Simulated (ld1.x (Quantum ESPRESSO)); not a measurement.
Building the ultrasoft potential for Ir (PBE, scalar-relativistic).

The input file (ld1.x (Quantum ESPRESSO) 7.5):

```
&input
   title='Ir', zed=77., rel=1, dft='PBE', iswitch=3,
   config='[Xe] 4f14 5d7 6s2 6p0',
   nld=3, rlderiv=2.45, eminld=-9.0, emaxld=5.0, deld=0.04
 /
 &inputp
   pseudotype=3, tm=.true., lloc=-1, rcloc=1.80,
   nlcc=.false.,
   which_augfun='PSQ', rmatch_augfun=0.95,
   file_pseudopw='Ir.UPF', file_wfcaegen='ae.wfc', file_wfcncgen='nc.wfc', file_beta='beta', file_chi='chi', file_wfcusgen='us.wfc'
 /
6
5S  1  0   2.00   0.00  1.25  1.40  0.0
6S  2  0   2.00   0.00  1.25  1.40  0.0
5P  2  1   6.00   0.00  1.50  1.90  0.0
6P  3  1   0.00   0.00  1.50  1.90  0.0
5D  3  2   7.00   0.00  1.65  2.25  0.0
5D  3  2   0.00  -0.20  1.65  2.25  0.0
 &test
   configts(1)='5s2 5p6 5d7 6s2 6p0'
 /
```

Command:

```bash
ld1.x < Ir.in > Ir.out
```

The program printed (shortened: banner, matrices, multipoles, cross overlaps and the repeated all-electron block are left out):

```
[... start of the log left out ...]
     s(3P/3P) =  1.000000  <r> =   0.1913  <r2> =    0.0424  r(max) =   0.1749
     s(4S/4S) =  1.000000  <r> =   0.4233  <r2> =    0.2022  r(max) =   0.3990
     s(4P/4P) =  1.000000  <r> =   0.4505  <r2> =    0.2307  r(max) =   0.4195
     s(3D/3D) =  1.000000  <r> =   0.1733  <r2> =    0.0352  r(max) =   0.1414
     s(5S/5S) =  1.000000  <r> =   0.9777  <r2> =    1.0729  r(max) =   0.8880
     s(5P/5P) =  1.000000  <r> =   1.1338  <r2> =    1.4555  r(max) =   1.0062
     s(4D/4D) =  1.000000  <r> =   0.4784  <r2> =    0.2647  r(max) =   0.4247
     s(4F/4F) =  1.000000  <r> =   0.5352  <r2> =    0.3510  r(max) =   0.3940
     s(5D/5D) =  1.000000  <r> =   1.7200  <r2> =    3.5688  r(max) =   1.2920
     s(6S/6S) =  1.000000  <r> =   2.8992  <r2> =    9.6485  r(max) =   2.3838
     s(6P/6P) =  1.000000  <r> =   4.6523  <r2> =   25.8301  r(max) =   3.4684

     ------------------------ End of All-electron run ------------------------

     --------------------- Generating US pseudopotential ---------------------

      Generating local potential from pseudized AE potential:
      Matching radius rcloc =   1.8000

      Local pseudo, rcloc= 1.788 Estimated cut-off energy=     7.93 Ry
      Wfc-us  5S rcutus= 1.393  Estimated cut-off energy=    27.70 Ry
      Wfc-us  6S rcutus= 1.393  Estimated cut-off energy=    53.21 Ry
      Wfc-us  5P rcutus= 1.880  Estimated cut-off energy=    24.53 Ry
      Wfc-us  6P rcutus= 1.880  Estimated cut-off energy=    45.50 Ry
      Wfc-us  5D rcutus= 2.239  Estimated cut-off energy=    23.39 Ry
      Wfc-us  5D rcutus= 2.239  Estimated cut-off energy=    25.64 Ry

     Q pseudized with Bessel functions
     Expected ecutrho=     385.3867 due to l1=  2   l2=  2

 %%%%%%%%%%%%%%%%%%%%%%%%%%%%%%%%%%%%%%%%%%%%%%%%%%%%%%%%%%%%%%%%%%%%%%%%%%%%%%
     Error in routine chargeps (1):
     negative rho
 %%%%%%%%%%%%%%%%%%%%%%%%%%%%%%%%%%%%%%%%%%%%%%%%%%%%%%%%%%%%%%%%%%%%%%%%%%%%%%

     stopping ...
```

The run stopped because the spherical valence density built from the smooth waves and the augmentation charge turned negative at some radius.

The run took about 0.19 s on one core of a shared server CPU.
